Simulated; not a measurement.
Values are calculated unless marked as measured or tabulated.
All-electron atom: Ga XI in [Ne] 3s2 3p5 3d3 4s1 (not the ground configuration). Code: a radial shooting solver on a logarithmic mesh with Libxc functionals. Model: Dirac Kohn-Sham, LDA (Slater exchange, Perdew-Wang correlation), spin-unpolarised, spherical densities, finite nucleus; open shells fill j = l - 1/2 first; Fermi nuclear charge, rms radius 3.9973 fm.

Unscreened Slater integrals over Kohn-Sham orbitals (eV). Large and small components are both included. Empty in this configuration: 3d5/2.

\begin{tabular}{lr}
integral & value \\ \hline
F0(4s1/2,4s1/2) & 18.685 \\
F0(4s1/2,3d3/2) & 23.403 \\
G2(4s1/2,3d3/2) & 2.2889 \\
F0(4s1/2,3p3/2) & 23.225 \\
G1(4s1/2,3p3/2) & 2.2323 \\
F0(4s1/2,3p1/2) & 23.272 \\
G1(4s1/2,3p1/2) & 2.2310 \\
F0(4s1/2,3d5/2) & 23.389 \\
G2(4s1/2,3d5/2) & 2.2962 \\
F0(3d3/2,3d3/2) & 42.995 \\
F2(3d3/2,3d3/2) & 21.467 \\
F0(3d3/2,3p3/2) & 41.478 \\
F2(3d3/2,3p3/2) & 20.215 \\
G1(3d3/2,3p3/2) & 23.474 \\
G3(3d3/2,3p3/2) & 15.025 \\
F0(3d3/2,3p1/2) & 41.750 \\
G1(3d3/2,3p1/2) & 23.840 \\
F0(3d3/2,3d5/2) & 42.918 \\
F2(3d3/2,3d5/2) & 21.439 \\
G2(3d3/2,3d5/2) & 21.399 \\
G4(3d3/2,3d5/2) & 13.667 \\
F0(3p3/2,3p3/2) & 40.641 \\
F2(3p3/2,3p3/2) & 20.542 \\
F0(3p3/2,3p1/2) & 40.882 \\
G2(3p3/2,3p1/2) & 20.627 \\
F0(3p3/2,3d5/2) & 41.412 \\
F2(3p3/2,3d5/2) & 20.209 \\
G1(3p3/2,3d5/2) & 23.504 \\
G3(3p3/2,3d5/2) & 15.043 \\
F0(3p1/2,3p1/2) & 41.129 \\
F0(3p1/2,3d5/2) & 41.683 \\
G3(3p1/2,3d5/2) & 15.215 \\
F0(3d5/2,3d5/2) & 42.842 \\
F2(3d5/2,3d5/2) & 21.411 \\
F4(3d5/2,3d5/2) & 13.675 \\
\end{tabular}

Timing: the calculation behind this took 0.12 s of wall time on one thread (processor not recorded).
